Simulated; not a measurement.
Cartesian coordinates (Å):
```xyz
98

Al     1.6200    -0.5661    -0.8444
N      0.5863    -1.6101     0.4715
N      0.4386     0.6949    -1.6677
N      2.6261     0.6548     0.6062
Al    -0.4913    -2.8776    -0.6628
Al    -0.3560    -0.7789    -2.6818
Al    -0.5858    -0.5726     1.4785
Al    -0.7586     1.7827    -0.6888
Al     1.4351     1.9457    -2.6811
Al     1.4955     1.7875     1.5081
Al     3.8856     1.5167    -0.5521
N     -1.6309    -1.7195    -1.6318
N     -1.6637     0.5155     0.4759
N      0.4385     0.6482     2.6903
N      0.5059     2.8898     0.4132
N      2.8750     2.6943    -1.5899
Al    -2.9707    -0.5923    -0.8167
Al     1.5459     4.0014    -0.8957
N     -1.6934    -3.8305     0.5477
N     -1.6548    -1.6608     2.6860
N      2.5440     3.0000     2.6888
N      4.9378     2.7461     0.7204
Al    -3.0700    -2.6159    -2.6346
Al    -2.8531    -2.8012     1.5573
Al     3.9057     3.8420    -2.6671
Al     3.8046     3.9656     1.5472
N     -3.9110    -1.6960     0.5141
N      2.9366     5.0384     0.3352
Al    -2.7680    -5.0798    -0.6238
Al     6.2910     3.5238    -0.3951
N     -3.9285    -3.9400    -1.5671
N      5.3295     4.6620    -1.5493
Al    -5.1567    -2.8652    -0.5789
Al     4.0406     5.9923    -0.9349
N     -3.8482    -3.8873     2.7715
N      4.8913     5.0670     2.7683
N     -3.8277    -6.1349     0.5883
N      7.2844     4.7528     0.8668
Al    -4.9920    -5.0950    -2.7772
Al    -5.0230    -5.2437     1.7527
Al     6.2811     6.0950     1.8219
N     -6.0282    -4.0970     0.6448
N      5.3119     6.9883     0.4566
Al    -4.9025    -7.4459    -0.5019
N     -6.0005    -6.2191    -1.5237
Al    -7.2745    -5.2603    -0.4226
H      3.0757    -0.9012    -1.4567
H      1.2317    -2.1992     1.0215
H      3.0956    -0.0639     1.1791
H      0.5327    -3.9655    -1.2243
H      0.9765    -1.7306    -2.2097
H     -0.5751    -0.5077    -4.2333
H     -1.7933     2.8142    -1.3215
H      1.7995     1.7074    -4.2137
H      0.5507     3.3596    -2.3628
H      5.1417     0.7517    -1.1860
H     -2.3773     1.0513     0.9964
H     -0.2377     1.1739     3.2656
H      1.0278     0.1300     3.3606
H     -0.0970     3.5803     0.8893
H     -3.6705     0.7808    -1.2652
H      0.6922     5.3642    -1.0473
H     -1.1067    -4.4826     1.0944
H     -2.2197    -1.0858     3.3302
H     -1.0930    -2.2775     3.2932
H      1.9073     3.6522     3.1738
H      3.0241     2.4795     3.4393
H      5.3894     2.0741     1.3619
H     -2.7703    -2.8688    -4.1784
H     -4.0842    -1.3420    -2.2087
H      4.4082     3.5776    -4.1505
H      2.9562     5.2216    -2.3971
H     -4.5465    -1.0756     1.0411
H      2.2791     5.7251     0.7377
H     -1.6510    -5.9141    -1.4050
H      7.4556     2.6020    -0.9720
H      5.9780     5.0740    -2.2419
H     -6.2886    -1.8783    -1.1220
H      3.6912     7.3954    -1.6225
H     -4.5194    -3.3856     3.3728
H     -3.2838    -4.4513     3.4249
H      4.3051     5.7459     3.2820
H      5.3410     4.5147     3.5166
H     -3.2093    -6.7777     1.1117
H      7.8407     4.1572     1.5022
H      8.0144     5.2058     0.2905
H     -3.9799    -6.0229    -3.6254
H     -5.9951    -4.1042    -3.5729
H     -5.6512    -6.0080     3.0123
H      7.1317     6.9392     2.8783
H     -6.7104    -3.5494     1.1973
H      4.7036     7.7402     0.8203
H      5.9394     7.5076    -0.1800
H     -3.8601    -8.2845    -1.4018
H     -5.7607    -8.2736     0.5934
H     -6.5734    -6.8194    -2.1455
H     -8.2641    -4.3107    -1.2684
H     -7.9505    -6.2222     0.6935
```
Charge 0, multiplicity 1.

Task: Predict the vertical electron affinity (Delta-SCF), HOMO–LUMO gap and vertical ionisation energy (Delta-SCF) from PBE-D3(BJ)/def2-SVP.

Result: 
```
Quantity                                 Result
--------------------------------------  -------
vertical electron affinity (Delta-SCF)  1.40 eV
HOMO–LUMO gap                           1.32 eV
vertical ionisation energy (Delta-SCF)  6.04 eV
```
